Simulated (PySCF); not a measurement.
## 4-cyanobenzaldehyde (SMILES N#Cc1ccc(C=O)cc1)

Cartesian coordinates in Å; atom numbers follow the order of the lines, from 1:
```xyz
15

N     4.113    0.183    0.558
C     2.968    0.177    0.377
C     1.553    0.170    0.153
C     0.865    1.385   -0.019
C    -0.503    1.374   -0.236
C    -1.197    0.159   -0.283
C    -2.662    0.156   -0.515
O    -3.322    1.150   -0.672
C    -0.511   -1.047   -0.112
C     0.861   -1.049    0.106
H     1.418    2.325    0.020
H    -1.067    2.300   -0.373
H    -3.129   -0.862   -0.536
H    -1.060   -1.992   -0.150
H     1.406   -1.985    0.241
```

Method used: PySCF, quadratic response CAM-B3LYP/aug-cc-pVDZ first hyperpolarisability, Taylor convention, gas phase. Geometry: PBE0-D3(BJ)/def2-SVP.

Q: Give the tensor of the static β(0;0,0) in the axes of these coordinates.

A: In au, Taylor convention; rows are the first index (the induced dipole):
```tsv
	xx	yy	zz	xy	xz	yz
x	+329.9	+11.2	+9.4	+11.6	+51.3	-0.7
y	+11.6	+66.2	+12.7	+11.2	-0.7	-0.3
z	+51.3	-0.3	-0.1	-0.7	+9.4	+12.7
```
Norm of βᵢ = ⅓ Σⱼ (βᵢⱼⱼ + βⱼᵢⱼ + βⱼⱼᵢ): 365.6 au, hyper-Rayleigh value 147.9 au.

Timing: the PySCF run behind this (15 atoms in its input) took 46 s on one thread of AMD EPYC 9R14, with a peak memory of 1.2 GiB. The host was shared with other jobs, which can slow a run.
